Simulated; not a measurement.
C3H8Si (SMILES C#C.C[SiH3]), singlet: a trajectory.

Input (in.yaml):

```yaml
crystal:
  periodic: [false, false, false]
  atoms:
    - {symbol: C, position_ang: [0.839451, 0.585929, -2.237990]}
    - {symbol: C, position_ang: [-0.224615, 0.506377, -2.781220]}
    - {symbol: H, position_ang: [1.784368, 0.654956, -1.751168]}
    - {symbol: H, position_ang: [-1.170085, 0.440126, -3.266817]}
    - {symbol: C, position_ang: [-0.800054, -0.963686, 0.962420]}
    - {symbol: Si, position_ang: [0.417113, 0.342007, 1.514393]}
    - {symbol: H, position_ang: [-0.877607, -0.969817, -0.126616]}
    - {symbol: H, position_ang: [-1.791247, -0.769442, 1.378336]}
    - {symbol: H, position_ang: [-0.481827, -1.955501, 1.291122]}
    - {symbol: H, position_ang: [1.766545, 0.084149, 0.937378]}
    - {symbol: H, position_ang: [0.553894, 0.346992, 2.997034]}
    - {symbol: H, position_ang: [-0.015838, 1.698012, 1.083125]}
basis:
  gaussian: {orbitals: def2-SVP}
hamiltonian: {xc: pbe0, dispersion: d4}
md: {n_steps: 60, timestep: 1.0, temperature: 300, ensemble: nvt_langevin, seed: 760, friction: 0.05, initial_velocities: maxwell_boltzmann}
```

Command:

```bash
dft run in.yaml --threads 4 --pin off --events-out ev --progress --plain --max-ram 9574MiB
```

What the program printed:

```
Functional definition: PBE0
  name "PBE0"
  cite "Adamo & Barone, J. Chem. Phys. 110, 6158 (1999) doi:10.1063/1.478522"
  cite "Perdew, Burke & Ernzerhof, Phys. Rev. Lett. 77, 3865 (1996) doi:10.1103/PhysRevLett.77.3865"
  parent pbe
  parameter a = 0.25
  parameter kappa = 0.804
  parameter beta = 0.06672455060314922
  exchange = (1 - a)*pbe_x(kappa = kappa, mu = beta*pi^2/3) + a*exact_x
  correlation = pbe_c(beta = beta)
1106 factors; integrals over basis functions are off by at most 3.5e-4 eV
mean field evaluation 1: about -11097.8755 eV, gradient 5.0e1 eV
mean field evaluation 2: about -11097.5549 eV, gradient 5.0e1 eV
mean field evaluation 4: about -11104.2075 eV, gradient 1.4e0 eV
mean field evaluation 8: about -11104.2342 eV, gradient 6.3e-2 eV
mean field -11104.23425546 eV, -408.0730821677 hartree, gradient 4.9e-5 eV, S^2 0.000000; 0 other end points of the search recorded, 0 dependent functions left out
the calculation of the forces begins
reference -11104.23428511 eV, -408.0730832576 hartree; 20, 20 occupied and 80, 80 virtual orbitals, 1106 factors
md step     0: t =     0.00 fs  T =   275.0 K  F+E_penalty+E_count = -11104.39021966 eV  E_kin = 0.426558 eV  (23 SCF iters)
md step     1: t =     1.00 fs  T =   203.8 K  F+E_penalty+E_count = -11104.30701432 eV  E_kin = 0.316078 eV  (30 SCF iters, 3 dispersion substeps)
md step     2: t =     2.00 fs  T =   162.0 K  F+E_penalty+E_count = -11104.22571328 eV  E_kin = 0.251345 eV  (29 SCF iters, 3 dispersion substeps)
md step     3: t =     3.00 fs  T =   173.9 K  F+E_penalty+E_count = -11104.24939802 eV  E_kin = 0.269720 eV  (29 SCF iters, 3 dispersion substeps)
md step     4: t =     4.00 fs  T =   218.8 K  F+E_penalty+E_count = -11104.28769503 eV  E_kin = 0.339361 eV  (29 SCF iters, 3 dispersion substeps)
md step     5: t =     5.00 fs  T =   199.4 K  F+E_penalty+E_count = -11104.25758459 eV  E_kin = 0.309221 eV  (29 SCF iters, 3 dispersion substeps)
md step     6: t =     6.00 fs  T =   166.2 K  F+E_penalty+E_count = -11104.20590979 eV  E_kin = 0.257805 eV  (29 SCF iters, 3 dispersion substeps)
md step     7: t =     7.00 fs  T =   188.7 K  F+E_penalty+E_count = -11104.18793593 eV  E_kin = 0.292635 eV  (30 SCF iters, 3 dispersion substeps)
md step     8: t =     8.00 fs  T =   182.7 K  F+E_penalty+E_count = -11104.18632003 eV  E_kin = 0.283434 eV  (30 SCF iters, 3 dispersion substeps)
md step     9: t =     9.00 fs  T =   215.5 K  F+E_penalty+E_count = -11104.18953057 eV  E_kin = 0.334329 eV  (30 SCF iters, 3 dispersion substeps)
md step    10: t =    10.00 fs  T =   216.6 K  F+E_penalty+E_count = -11104.19437409 eV  E_kin = 0.335998 eV  (29 SCF iters, 3 dispersion substeps)
md step    11: t =    11.00 fs  T =   216.3 K  F+E_penalty+E_count = -11104.18939080 eV  E_kin = 0.335474 eV  (30 SCF iters, 3 dispersion substeps)
md step    12: t =    12.00 fs  T =   187.1 K  F+E_penalty+E_count = -11104.15780211 eV  E_kin = 0.290275 eV  (29 SCF iters, 3 dispersion substeps)
md step    13: t =    13.00 fs  T =   198.9 K  F+E_penalty+E_count = -11104.15170807 eV  E_kin = 0.308542 eV  (30 SCF iters, 3 dispersion substeps)
md step    14: t =    14.00 fs  T =   235.9 K  F+E_penalty+E_count = -11104.16618928 eV  E_kin = 0.365926 eV  (30 SCF iters, 3 dispersion substeps)
md step    15: t =    15.00 fs  T =   293.9 K  F+E_penalty+E_count = -11104.16374314 eV  E_kin = 0.455924 eV  (25 SCF iters, 3 dispersion substeps)
md step    16: t =    16.00 fs  T =   358.6 K  F+E_penalty+E_count = -11104.12247133 eV  E_kin = 0.556251 eV  (29 SCF iters, 3 dispersion substeps)
md step    17: t =    17.00 fs  T =   338.3 K  F+E_penalty+E_count = -11104.07925752 eV  E_kin = 0.524791 eV  (29 SCF iters, 3 dispersion substeps)
md step    18: t =    18.00 fs  T =   325.4 K  F+E_penalty+E_count = -11104.10143279 eV  E_kin = 0.504667 eV  (30 SCF iters, 3 dispersion substeps)
md step    19: t =    19.00 fs  T =   423.0 K  F+E_penalty+E_count = -11104.16930459 eV  E_kin = 0.656180 eV  (30 SCF iters, 3 dispersion substeps)
md step    20: t =    20.00 fs  T =   432.4 K  F+E_penalty+E_count = -11104.20319005 eV  E_kin = 0.670669 eV  (29 SCF iters, 3 dispersion substeps)
md step    21: t =    21.00 fs  T =   406.6 K  F+E_penalty+E_count = -11104.17316198 eV  E_kin = 0.630700 eV  (29 SCF iters, 3 dispersion substeps)
md step    22: t =    22.00 fs  T =   358.2 K  F+E_penalty+E_count = -11104.13481630 eV  E_kin = 0.555560 eV  (29 SCF iters, 3 dispersion substeps)
md step    23: t =    23.00 fs  T =   285.8 K  F+E_penalty+E_count = -11104.14261483 eV  E_kin = 0.443345 eV  (30 SCF iters, 3 dispersion substeps)
md step    24: t =    24.00 fs  T =   283.8 K  F+E_penalty+E_count = -11104.18091100 eV  E_kin = 0.440208 eV  (30 SCF iters, 3 dispersion substeps)
md step    25: t =    25.00 fs  T =   271.8 K  F+E_penalty+E_count = -11104.20886671 eV  E_kin = 0.421574 eV  (29 SCF iters, 3 dispersion substeps)
md step    26: t =    26.00 fs  T =   249.2 K  F+E_penalty+E_count = -11104.19278482 eV  E_kin = 0.386498 eV  (29 SCF iters, 3 dispersion substeps)
md step    27: t =    27.00 fs  T =   225.1 K  F+E_penalty+E_count = -11104.18065958 eV  E_kin = 0.349178 eV  (29 SCF iters, 3 dispersion substeps)
md step    28: t =    28.00 fs  T =   254.1 K  F+E_penalty+E_count = -11104.20629657 eV  E_kin = 0.394105 eV  (28 SCF iters, 3 dispersion substeps)
md step    29: t =    29.00 fs  T =   283.0 K  F+E_penalty+E_count = -11104.25468677 eV  E_kin = 0.439030 eV  (29 SCF iters, 3 dispersion substeps)
md step    30: t =    30.00 fs  T =   292.3 K  F+E_penalty+E_count = -11104.27816802 eV  E_kin = 0.453462 eV  (29 SCF iters, 3 dispersion substeps)
md step    31: t =    31.00 fs  T =   327.9 K  F+E_penalty+E_count = -11104.26035281 eV  E_kin = 0.508646 eV  (30 SCF iters, 3 dispersion substeps)
md step    32: t =    32.00 fs  T =   261.2 K  F+E_penalty+E_count = -11104.22701862 eV  E_kin = 0.405214 eV  (29 SCF iters, 3 dispersion substeps)
md step    33: t =    33.00 fs  T =   289.2 K  F+E_penalty+E_count = -11104.19144504 eV  E_kin = 0.448608 eV  (26 SCF iters, 3 dispersion substeps)
md step    34: t =    34.00 fs  T =   316.3 K  F+E_penalty+E_count = -11104.17363901 eV  E_kin = 0.490548 eV  (29 SCF iters, 3 dispersion substeps)
md step    35: t =    35.00 fs  T =   321.4 K  F+E_penalty+E_count = -11104.17524074 eV  E_kin = 0.498475 eV  (28 SCF iters, 3 dispersion substeps)
md step    36: t =    36.00 fs  T =   314.5 K  F+E_penalty+E_count = -11104.18075873 eV  E_kin = 0.487878 eV  (29 SCF iters, 3 dispersion substeps)
md step    37: t =    37.00 fs  T =   310.3 K  F+E_penalty+E_count = -11104.18385955 eV  E_kin = 0.481237 eV  (29 SCF iters, 3 dispersion substeps)
md step    38: t =    38.00 fs  T =   295.1 K  F+E_penalty+E_count = -11104.17188290 eV  E_kin = 0.457731 eV  (29 SCF iters, 3 dispersion substeps)
md step    39: t =    39.00 fs  T =   232.0 K  F+E_penalty+E_count = -11104.15019573 eV  E_kin = 0.359784 eV  (29 SCF iters, 3 dispersion substeps)
md step    40: t =    40.00 fs  T =   222.3 K  F+E_penalty+E_count = -11104.14119465 eV  E_kin = 0.344844 eV  (30 SCF iters, 3 dispersion substeps)
md step    41: t =    41.00 fs  T =   258.4 K  F+E_penalty+E_count = -11104.17992975 eV  E_kin = 0.400741 eV  (28 SCF iters, 3 dispersion substeps)
md step    42: t =    42.00 fs  T =   274.6 K  F+E_penalty+E_count = -11104.21226361 eV  E_kin = 0.425883 eV  (30 SCF iters, 3 dispersion substeps)
md step    43: t =    43.00 fs  T =   254.2 K  F+E_penalty+E_count = -11104.19017087 eV  E_kin = 0.394268 eV  (29 SCF iters, 3 dispersion substeps)
md step    44: t =    44.00 fs  T =   166.7 K  F+E_penalty+E_count = -11104.13385166 eV  E_kin = 0.258511 eV  (29 SCF iters, 3 dispersion substeps)
md step    45: t =    45.00 fs  T =   176.1 K  F+E_penalty+E_count = -11104.12437274 eV  E_kin = 0.273144 eV  (30 SCF iters, 3 dispersion substeps)
md step    46: t =    46.00 fs  T =   195.6 K  F+E_penalty+E_count = -11104.16717103 eV  E_kin = 0.303450 eV  (28 SCF iters, 3 dispersion substeps)
md step    47: t =    47.00 fs  T =   219.8 K  F+E_penalty+E_count = -11104.19956388 eV  E_kin = 0.340913 eV  (29 SCF iters, 3 dispersion substeps)
md step    48: t =    48.00 fs  T =   188.4 K  F+E_penalty+E_count = -11104.15255652 eV  E_kin = 0.292214 eV  (29 SCF iters, 3 dispersion substeps)
md step    49: t =    49.00 fs  T =   178.3 K  F+E_penalty+E_count = -11104.05415448 eV  E_kin = 0.276574 eV  (29 SCF iters, 3 dispersion substeps)
md step    50: t =    50.00 fs  T =   183.7 K  F+E_penalty+E_count = -11104.01785821 eV  E_kin = 0.284903 eV  (29 SCF iters, 3 dispersion substeps)
md step    51: t =    51.00 fs  T =   209.6 K  F+E_penalty+E_count = -11104.06448517 eV  E_kin = 0.325049 eV  (25 SCF iters, 3 dispersion substeps)
md step    52: t =    52.00 fs  T =   213.4 K  F+E_penalty+E_count = -11104.09591903 eV  E_kin = 0.331080 eV  (30 SCF iters, 3 dispersion substeps)
md step    53: t =    53.00 fs  T =   196.7 K  F+E_penalty+E_count = -11104.10116651 eV  E_kin = 0.305098 eV  (29 SCF iters, 3 dispersion substeps)
md step    54: t =    54.00 fs  T =   224.8 K  F+E_penalty+E_count = -11104.08242026 eV  E_kin = 0.348766 eV  (29 SCF iters, 3 dispersion substeps)
md step    55: t =    55.00 fs  T =   203.2 K  F+E_penalty+E_count = -11104.07370121 eV  E_kin = 0.315141 eV  (29 SCF iters, 3 dispersion substeps)
md step    56: t =    56.00 fs  T =   238.6 K  F+E_penalty+E_count = -11104.10557295 eV  E_kin = 0.370052 eV  (28 SCF iters, 3 dispersion substeps)
md step    57: t =    57.00 fs  T =   260.0 K  F+E_penalty+E_count = -11104.12270491 eV  E_kin = 0.403239 eV  (29 SCF iters, 3 dispersion substeps)
md step    58: t =    58.00 fs  T =   260.8 K  F+E_penalty+E_count = -11104.08872407 eV  E_kin = 0.404466 eV  (29 SCF iters, 3 dispersion substeps)
md step    59: t =    59.00 fs  T =   257.2 K  F+E_penalty+E_count = -11104.07367374 eV  E_kin = 0.398999 eV  (28 SCF iters, 3 dispersion substeps)
md step    60: t =    60.00 fs  T =   291.3 K  F+E_penalty+E_count = -11104.12323832 eV  E_kin = 0.451782 eV  (25 SCF iters, 3 dispersion substeps)
Total energy: -11104.12326705 eV, -408.0690034190 hartree
Atom 0 at     0.920424     0.242500    -2.049087 Å, force    -1.024912    -0.139763    -0.325122 eV/Å
Atom 1 at    -0.247774     0.184591    -2.353576 Å, force    -1.076106     0.707639    -0.358100 eV/Å
Atom 2 at     1.927527     0.265463    -1.762647 Å, force     1.189619    -0.038408     0.303260 eV/Å
Atom 3 at    -1.307114     0.349296    -2.619160 Å, force     0.977735    -0.446644     0.217436 eV/Å
Atom 4 at    -0.784900    -0.815854     0.923683 Å, force     0.351943     0.682686    -0.204762 eV/Å
Atom 5 at     0.532739     0.447340     1.593579 Å, force    -0.464457    -0.708629    -1.031218 eV/Å
Atom 6 at    -0.665934    -0.976326    -0.196464 Å, force    -0.049956     0.028597     1.360484 eV/Å
Atom 7 at    -1.846199    -0.572958     1.153077 Å, force     0.438867     0.063639    -0.073968 eV/Å
Atom 8 at    -0.520851    -1.712191     1.514253 Å, force    -0.136885    -0.179232    -0.388344 eV/Å
Atom 9 at     1.853753    -0.057314     1.135550 Å, force     0.216045    -0.044249    -0.157623 eV/Å
Atom 10 at     0.619588     0.431212     3.041645 Å, force    -0.167000    -0.118480     0.938755 eV/Å
Atom 11 at     0.463506     1.880450     1.226836 Å, force    -0.254893     0.192845    -0.280798 eV/Å
Dipole moment:    -0.141249    -0.036752    -0.114877 e Å

[the SCF lines of later steps are left out]
```

Time: 100 s of wall clock on 4 CPU threads of an Intel Xeon Platinum 8259CL; the host was shared. Peak host memory: 0.69 GiB.
